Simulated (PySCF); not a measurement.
Ge(H)2(F)(Et) (C₂H₇FGe), SMILES C[CH2][GeH2][F]. Atoms are numbered in the order given.

```xyz
11

Ge     0.5399     0.3965    -0.1736
F      1.1985    -0.8565     0.8710
C     -1.2343    -0.2324    -0.7104
C     -2.1337    -0.5518     0.4878
H      0.4850     1.6723     0.6938
H      1.5297     0.5389    -1.3484
H     -1.6826     0.5425    -1.3562
H     -1.0859    -1.1224    -1.3441
H     -1.6729    -1.3147     1.1342
H     -2.3126     0.3415     1.1083
H     -3.1160    -0.9324     0.1642
```

Geometry: B3LYP-D3(BJ)/def2-SVP. One conformer was computed; it need not be the lowest.

Calculation: PBE0/def2-TZVP (PySCF).

ESP charges are fitted to the potential on shells at 1.4 to 2.0 van der Waals radii. Atomic charges (e):

```json
[
 {"atom": "Ge1", "Löwdin": "0.45", "meta-Löwdin": "0.82", "Mulliken": "0.48", "ESP fit": "0.44", "IAO": "0.95"},
 {"atom": "F2", "Löwdin": "-0.18", "meta-Löwdin": "-0.53", "Mulliken": "-0.41", "ESP fit": "-0.32", "IAO": "___"},
 {"atom": "C3", "Löwdin": "-0.46", "meta-Löwdin": "-0.41", "Mulliken": "-0.34", "ESP fit": "-0.02", "IAO": "___"},
 {"atom": "C4", "Löwdin": "-0.34", "meta-Löwdin": "-0.34", "Mulliken": "-0.38", "ESP fit": "-0.26", "IAO": "-0.42"},
 {"atom": "H5", "Löwdin": "-0.06", "meta-Löwdin": "-0.08", "Mulliken": "-0.01", "ESP fit": "-0.07", "IAO": "___"},
 {"atom": "H6", "Löwdin": "-0.06", "meta-Löwdin": "-0.07", "Mulliken": "-0.01", "ESP fit": "-0.08", "IAO": "___"},
 {"atom": "H7", "Löwdin": "0.14", "meta-Löwdin": "0.12", "Mulliken": "0.13", "ESP fit": "0.02", "IAO": "0.15"},
 {"atom": "H8", "Löwdin": "0.14", "meta-Löwdin": "0.12", "Mulliken": "0.14", "ESP fit": "0.05", "IAO": "0.15"},
 {"atom": "H9", "Löwdin": "0.13", "meta-Löwdin": "0.12", "Mulliken": "0.15", "ESP fit": "0.09", "IAO": "0.15"},
 {"atom": "H10", "Löwdin": "0.12", "meta-Löwdin": "0.11", "Mulliken": "0.12", "ESP fit": "0.08", "IAO": "0.14"},
 {"atom": "H11", "Löwdin": "0.12", "meta-Löwdin": "0.12", "Mulliken": "0.13", "ESP fit": "0.07", "IAO": "0.15"}
]
```

Task: Some entries are withheld; supply them. (An estimate is asked for; the answer gives what the named calculation found.)

Result: 
- F2, IAO: -0.55
- C3, IAO: -0.52
- H5, IAO: -0.11
- H6, IAO: -0.10
